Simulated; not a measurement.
Geometry (Å), basis aug-cc-pV(D+d)Z:
```xyz
3

B      0.00000     0.00000    -1.12600
Cl     0.00000     0.00000     0.46628
H      0.00000     0.00000    -2.29672
```

Output of a run of the program:

```
WARN dft: RAYON_NUM_THREADS=1 ignored (pool sized by the plan → 1); use --threads N
Functional definition: HF
integrals: 0.03 GiB planned
613 factors; integrals over basis functions are off by at most 1.2e-3 eV
mean field: 0.11 GiB planned
mean field evaluation 1: about -13181.7359 eV, gradient 2.1e1 eV
mean field evaluation 2: about -13181.7380 eV, gradient 2.1e1 eV
mean field evaluation 4: about -13183.1810 eV, gradient 1.8e0 eV
mean field evaluation 8: about -13183.1937 eV, gradient 9.4e-6 eV
mean field evaluation 16: about -13183.1916 eV, gradient 6.1e-2 eV
mean field -13183.19372194 eV, -484.4734333915 hartree, gradient 7.7e-7 eV, S^2 0.000000; 0 other end points of the search recorded, 0 dependent functions left out
6 core orbitals not correlated
reference -13183.19372194 eV, -484.4734333915 hartree; 5, 5 occupied and 53, 53 virtual orbitals, 613 factors
densities: 0.15 GiB planned
second order -5.68823562 eV of doubles, -0.00000000 eV of singles
coupled cluster: 0.13 GiB planned
cycle   1  -6.10075743 eV  change   -4.1e-1 eV  update   6.8e-2
cycle   2  -6.27821844 eV  change   -1.8e-1 eV  update   2.1e-2
cycle   3  -6.32657974 eV  change   -4.8e-2 eV  update   1.3e-2
cycle   4  -6.32227440 eV  change    4.3e-3 eV  update   3.4e-3
cycle   5  -6.32159296 eV  change    6.8e-4 eV  update   7.8e-4
cycle   6  -6.32156977 eV  change    2.3e-5 eV  update   1.7e-4
cycle   7  -6.32159756 eV  change   -2.8e-5 eV  update   4.2e-5
cycle   8  -6.32160415 eV  change   -6.6e-6 eV  update   1.3e-5
cycle   9  -6.32160046 eV  change    3.7e-6 eV  update   3.2e-6
perturbative correction -0.23206592 eV, -0.0085282652 hartree
the calculation of the forces begins
Total energy: -13189.74738832 eV, -484.7142761889 hartree
Atom 0 at    -0.000000    -0.000000    -1.125998 Å, force    -0.000000     0.000000    -0.498441 eV/Å
Atom 1 at     0.000000     0.000000     0.466277 Å, force     0.000000    -0.000000     0.865538 eV/Å
Atom 2 at    -0.000000    -0.000000    -2.296721 Å, force     0.000000    -0.000000    -0.367097 eV/Å
Dipole moment:    -0.000000     0.000000    -0.615970 e Å
```

**Question.** Write an input that produces this run.

**Answer.** One answer among several that fit: 
```yaml
crystal:
  periodic: [false, false, false]
  atoms:
    - {symbol: B, position_ang: [-0.00000000, -0.00000000, -1.12599825]}
    - {symbol: Cl, position_ang: [0.00000000, 0.00000000, 0.46627717]}
    - {symbol: H, position_ang: [-0.00000000, -0.00000000, -2.29672064]}
basis:
  gaussian:
    orbitals: aug-cc-pV_D+d_Z.json
total_charge: 1
magnetization: {spin_polarized: false}
correlation: {method: ccsd_t, electrons: outside_noble_gas}
output: {forces: true}
``` A basis named .json is the Basis Set Exchange file of that set.

Keys are those of the program.
